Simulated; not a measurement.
Reactions of CH5ClGeOS, SMILES `C[O][GeH]([SH])[Cl]`.

Calculated with an electronic-structure code (gas phase, PBE0-D4/def2-TZVP geometries, no zero-point term in ΔE). CCSD(T)/CBS adds triple-zeta CCSD(T) − MP2 to the extrapolated MP2 energy (def2 sets, frozen cores). This one scheme is used for every species. Elements past krypton have def2 core potentials. For Ge, In, Se outer-core shells are correlated without core-valence functions, which leaves a few kJ/mol of doubt a bond. Scalar relativity is left out up to krypton. Each species was taken in one conformer, which may not be the lowest.

(1) Order these by ΔE at CCSD(T)/CBS, lowest first. (Best estimate.)
A. `C[O][GeH]([SH])[Cl]` → HCl + `C[O][Ge][SH]`
B. `C[O][GeH]([SH])[Cl]` + CH₄ → `[CH3][GeH]([SH])[Cl]` + CH₃OH
C. `C[O][GeH]([SH])[Cl]` → CH₃OH + `[SH][Ge][Cl]`
D. `C[O][GeH]([SH])[Cl]` + H–F → `C[O][GeH]([F])[Cl]` + H₂S
E. `C[O][GeH]([SH])[Cl]` + `FB[SeH]` → `C[O][GeH]([Cl])[SeH]` + `FBS`
F. `C[O][GeH]([SH])[Cl]` + H–F → `C[O][GeH]([F])[SH]` + HCl
G. `C[O][GeH]([SH])[Cl]` + `[OH][In]([OH])[O][SiH3]` → `C[O][GeH]([OH])[Cl]` + `[OH][In]([SH])[O][SiH3]`
H. `C[O][GeH]([SH])[Cl]` + CH₃OH → `C[O][GeH]([SH])[O]C` + HCl

Largest T1 diagnostic: 0.016, for `[OH][In]([OH])[O][SiH3]`.

Results:

(1) G (-60.1 kJ/mol), E (-18.1 kJ/mol), D (-6.3 kJ/mol), F (+13.6 kJ/mol), H (+36.8 kJ/mol), B (+46.5 kJ/mol), C (+87.6 kJ/mol), A (+125.3 kJ/mol).

Wall-clock times of runs on species here: PBE0-D4/def2-TZVP vibrational analysis (14 runs), 1.2 s to 3.1 min each. They ran on 2 to 4 threads of various AMD EPYC, Arm Neoverse and Intel Xeon processors (where recorded), plus one NVIDIA H100 GPU for one of the runs. Some shared hosts and GPUs; development build.
